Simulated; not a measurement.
Reactions of `CBC=C[SiH3]`.

Computed with an electronic-structure code on PBE0-D4/def2-TZVP structures; ΔE is electronic, products minus reactants. CCSD(T)/CBS is the MP2 limit (def2-TZVPP, def2-QZVPP) plus CCSD(T) − MP2 in def2-TZVPP, frozen cores. This one scheme is used for every species. Double bonds are as drawn, so ΔE can hold a change between cis and trans. Elements past krypton have def2 core potentials. For I, Sn outer-core shells are correlated without core-valence functions, which leaves a few kJ/mol of doubt a bond. Each species was taken in one conformer, which may not be the lowest. Close contacts that the SMILES don't draw, and that count in the energies: I···B 2.50 Å in `BCI`.

```csv
reaction,CCSD(T)/CBS(def2) (kcal/mol)
`CB/C=C/[SiH3]` + `CCS[SiH2]C` → `CBSCC` + `C[SiH2]/C=C/[SiH3]`,-5.6
`CB/C=C/[SiH3]` + `BCI` → `BCBC` + `[SiH3]/C=C/I`,4.8
`CB/C=C/[SiH3]` + `O/C=C/[SiH2]Cl` → `CB/C=C/O` + `[SiH3]/C=C\[SiH2]Cl`,?
`CB/C=C/[SiH3]` → `BC(=C)C[SiH3]`,?
`CB/C=C/[SiH3]` + `COCI` → `CBCOC` + `[SiH3]/C=C/I`,5.3
`CB/C=C/[SiH3]` + HCl → `[SiH3]/C=C/Cl` + `BC`,?
`CB/C=C/[SiH3]` + `[OH][Sn][OH]` → `C[O][Sn][OH]` + `B/C=C/[SiH3]`,26.1
`CB/C=C/[SiH3]` + `OCCCO` → `B/C=C/[SiH3]` + `CC(O)CCO`,4.7
`CB/C=C/[SiH3]` + `O[SiH](O)F` → `CBO[SiH](O)F` + `C=C[SiH3]`,-28.3
`CB/C=C/[SiH3]` → `C=CB(C)[SiH3]`,3.8
```

Fill in the missing values. (Estimate.)

The program gave: `CB/C=C/[SiH3]` + `O/C=C/[SiH2]Cl` → `CB/C=C/O` + `[SiH3]/C=C\[SiH2]Cl`: -0.1 kcal/mol; `CB/C=C/[SiH3]` → `BC(=C)C[SiH3]`: +9.5 kcal/mol; `CB/C=C/[SiH3]` + HCl → `[SiH3]/C=C/Cl` + `BC`: +17.5 kcal/mol.

Largest T1 diagnostic: 0.018, for `[OH][Sn][OH]`.

Wall times of runs on species here (2 to 16 atoms): PBE0-D4/def2-TZVPP single point (25 runs), 0.2 to 11 s each on 2 to 4 threads, plus one NVIDIA H100 GPU for 2 of the runs; CCSD(T)/def2-TZVPP single point (25 runs), 0.25 s to 8.6 min each on 2 to 4 threads, plus one NVIDIA H100 GPU for 4 of the runs. They ran on various AMD EPYC, Arm Neoverse and Intel Xeon processors (where recorded). Some hosts and some GPUs were shared, so the times are rough. The program was a development build.
